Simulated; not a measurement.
A set of 12 reactions (redistribution), with CCSD(T)/CBS values in kJ/mol:

```
                                                                                         reaction      ΔE
`C[O][GeH]([CH3])[SeH]` + `[OH][Al]([F])[SiH3]` → `C[O][GeH]([CH3])[SiH3]` + `[OH][Al]([F])[SeH]`   -46.8
                        `CBO[SiH](O)F` + `CO[SiH](N)[SiH3]` → `CBO[SiH2]F` + `CO[Si](N)(O)[SiH3]`     5.9
                          `[CH3][GeH]([CH3])[CH3]` + `CNBCBr` → `[CH3][GeH]([CH3])[Br]` + `CCBNC`  -113.3
 `O[Si](O)(F)[SiH3]` + `[F][Hf]([F])([Cl])[Br]` → `O[Si](F)(F)[SiH3]` + `[OH][Hf]([F])([Cl])[Br]`    -7.8
                          `CB([SiH3])Cl` + `C=C[SiH2][GeH3]` → `C=CB(C)[SiH3]` + `Cl[SiH2][GeH3]`   -10.7
        `[CH3][GeH]([F])[F]` + `C#[C][Ga]([F])[Cl]` → `C#[C][GeH]([CH3])[F]` + `[F][Ga]([F])[Cl]`    24.3
                 `O[SiH2][GeH2][OH]` + `[SiH3][NH][GeH3]` → `O[SiH2]N[SiH3]` + `[OH][GeH2][GeH3]`   -93.7
                          `NB[SiH2][SeH]` + `C=C([SiH3])CCl` → `C=C([SiH3])BN` + `ClC[SiH2][SeH]`   -55.6
                   `C=[CH][GeH2][CH2]F` + `C=C[SiH](O)Cl` → `C=[CH][GeH2][CH]=C` + `O[SiH](Cl)CF`    10.0
                                      `O[SiH2]C[AsH2]` + `C[Si]Cl` → `C[SiH2]C[AsH2]` + `O[Si]Cl`   -56.0
              `C[O][GeH]([CH3])[SeH]` + `NC([SiH3])=S` → `NC(=S)[SeH]` + `C[O][GeH]([CH3])[SiH3]`    85.0
                              `NB[SiH2][SeH]` + `C[O][GaH][CH3]` → `C[O][GaH][SeH]` + `C[SiH2]BN`   -42.7
```

Isolated molecules relaxed with PBE0-D4/def2-TZVP; ΔE leaves out vibrations. CCSD(T)/CBS is the MP2 limit (def2-TZVPP, def2-QZVPP) plus CCSD(T) − MP2 in def2-TZVPP, frozen cores. This one scheme is used for every species. DFT in def2-TZVPP. B3LYP here is the variant with VWN-RPA as its local correlation; programs differ in this. def2 core potentials past Kr. For As, Br, Ga, Ge, Hf, Se outer-core shells are correlated without core-valence functions, which leaves a few kJ/mol of doubt a bond. Scalar relativity is left out up to krypton. One conformer a species, not always the lowest.

Give the mean, mean absolute and largest difference (level minus CCSD(T)/CBS, kJ/mol) for: PBE-D4, PBE0-D4, B3LYP-D4, ωB97X-V, ωB97M-V, B2PLYP, PBE, B3LYP, HF/def2-TZVPP, CCSD(T)/def2-TZVPP, HF/def2-QZVPP, SCS-MP2/def2-QZVPP, HF/CBS(def2), MP2/CBS(def2). (Best estimate.)

The calculation gave: 
```tsv
level	mean	mean absolute	largest
PBE-D4	1.2	4.9	-14.1
PBE0-D4	0.0	3.5	-7.7
B3LYP-D4	-0.3	2.4	5.0
ωB97X-V	0.1	2.9	5.2
ωB97M-V	-0.8	2.3	-5.5
B2PLYP	-0.6	2.1	-4.7
PBE	1.1	5.1	-15.0
B3LYP	-0.4	2.9	-5.5
HF/def2-TZVPP	-1.9	5.9	-18.7
CCSD(T)/def2-TZVPP	0.3	2.2	-5.3
HF/def2-QZVPP	-2.1	6.1	-19.3
SCS-MP2/def2-QZVPP	-0.8	1.3	-3.6
HF/CBS(def2)	-2.2	6.2	-19.4
MP2/CBS(def2)	-1.4	1.9	-4.8
```

The largest T1 diagnostic in the set is 0.018, for `NC([SiH3])=S` (customary mark 0.02).

CCSD(T)/CBS is a level of theory with its own doubt, and the functionals carry their triple-zeta basis error, so these figures describe this set and don't rank the functionals.

Wall-clock times of runs on species here (4 to 15 atoms): PBE-D4/def2-TZVPP single point (45 runs), 1 to 12 s each on 2 to 4 threads, plus one NVIDIA H100 GPU for 3 of the runs; B3LYP-D4/def2-TZVPP single point (45 runs), 1.4 to 23 s each on 2 to 4 threads, plus one NVIDIA H100 GPU for 3 of the runs; B97M-V/def2-TZVPP single point (26 runs), 2.8 to 29 s each on 2 to 4 threads; CCSD(T)/def2-QZVPP single point (3 runs), 5 to 39 s each on 2 threads, plus one NVIDIA H100 GPU for 2 of the runs; PBE0-D4/def2-TZVP relaxation (45 runs), 9 s to 4.2 min each on 2 to 4 threads, plus one NVIDIA H100 GPU for 6 of the runs; PBE0-D4/def2-TZVP vibrational analysis (26 runs), 26 s to 7.9 min each on 2 to 4 threads, plus one NVIDIA H100 GPU for 2 of the runs. They ran on various AMD EPYC, Arm Neoverse and Intel Xeon processors (where recorded). Some hosts and some GPUs were shared with other jobs. The program was a development build.
